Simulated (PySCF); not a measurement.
Match the calculated data to a structure.

All candidates are C8H11N.

| technique | computed result |
| --- | --- |
| Dipole | 1.67 D [PBE0/pcSseg-1] |
| 1H NMR | chemical shifts (computed TMS as zero) by class: 7.47 (2 H), 7.39 (2 H), 3.76 (2 H), 2.48 (3 H), 0.64 (2 H) ppm [GIAO PBE0/pcSseg-1] |
| NMR, other nuclei | isotropic shieldings of nuclei other than C and H, by class: 204 (1 N) ppm [GIAO PBE0/pcSseg-1] |
| 13C NMR | chemical shifts (computed TMS as zero) by class: 150.6 (1 C), 141.3 (1 C), 135.2 (2 C), 132.6 (2 C), 54.2 (1 C), 23.9 (1 C) ppm [GIAO PBE0/pcSseg-1] |
| Rotational structure | rotational constants A, B, C: 4.423, 0.957, 0.848 GHz [GFN2-xTB] |

The electronic properties come from PySCF, for the isolated species, density fitting. Levels stand in brackets. The structure is a single GFN2-xTB conformer in the gas phase; no vibrational or solvent corrections. NMR values are class means; diastereotopic atoms form classes of their own.

Task: Which candidate is it?
A. `CN(C)c1ccccc1`
B. `Cc1ccc(CN)cc1`
C. `CNCc1ccccc1`

Result: B. It is `Cc1ccc(CN)cc1`. Numbering: `[CH3:1][c:2]1[cH:3][cH:4][c:5]([CH2:6][NH2:7])[cH:8][cH:9]1`. Its formula, C8H11N, gives 4 degrees of unsaturation: 1 ring and 3 π bonds in the structure found (Kekulé form). 8 carbons fall into 6 classes; from least to most shielded: substituted aromatic carbon [C5] (150.6 ppm), substituted aromatic carbon [C2] (141.3 ppm), aromatic CH carbon [C3/C9] (135.2 ppm, 2 C), aromatic CH carbon [C4/C8] (132.6 ppm, 2 C), chain sp3 carbon bound to nitrogen [C6] (54.2 ppm), benzylic-type carbon [C1] (23.9 ppm). Hydrogen classes from least to most shielded: 2 H on 2 aromatic CH carbons, C3/C9 (7.47 ppm), 2 H on 2 aromatic CH carbons, C4/C8 (7.39 ppm), 2 H on an sp3 carbon bound to nitrogen, C6 (3.76 ppm), 3 H on a benzylic-type carbon, C1 (2.48 ppm), 2 H on a primary amine nitrogen, N7 (0.64 ppm). The other shieldings belong to: 204 ppm, primary amine nitrogen [N7]. The optimised geometry has point group Cs and is an asymmetric top.

The others, at the same levels:
- `CN(C)c1ccccc1` fails: it has 5 carbon classes against 6; its computed 13C shifts are 153.0 (1 C), 134.8 (2 C), 121.1 (1 C), 114.9 (2 C), 42.6 (2 C) ppm, 1H shifts are 7.52 (2 H), 6.97 (1 H), 6.69 (2 H), 3.05 (6 H) ppm and rotational constant A is 3.550 GHz (against 4.423 GHz).
- `CNCc1ccccc1` fails: its computed 13C shifts are 147.0 (1 C), 135.4 (2 C), 133.6 (2 C), 132.7 (1 C), 63.1 (1 C), 40.7 (1 C) ppm, 1H shifts are 7.72 (2 H), 7.60 (2 H), 7.54 (1 H), 3.68 (2 H), 2.76 (3 H), -0.06 (1 H) ppm and smallest rotational constant is 0.795 GHz (against 0.848 GHz).

Each candidate is one conformer, not necessarily the lowest. The conformers computed, where there is a choice (atom-mapped SMILES and torsion angles):
- `[CH3:1][c:2]1[cH:3][cH:4][c:5]([CH2:6][NH2:7])[cH:8][cH:9]1`: C4–C5–C6–N7 -88°, H–N7–C6–C5 -59°, H–N7–C6–C5 59°
- `[CH3:1][N:2]([CH3:3])[c:4]1[cH:5][cH:6][cH:7][cH:8][cH:9]1`: C1–N2–C4–C5 14°
- `[CH3:1][NH:2][CH2:3][c:4]1[cH:5][cH:6][cH:7][cH:8][cH:9]1`: C1–N2–C3–C4 176°, N2–C3–C4–C5 64°

Timing: 3 timed runs behind this (PBE0/pcSseg-1 NMR shielding; inputs of 20 atoms) needed 34 to 55 s of wall time each, on one thread (processor not recorded).
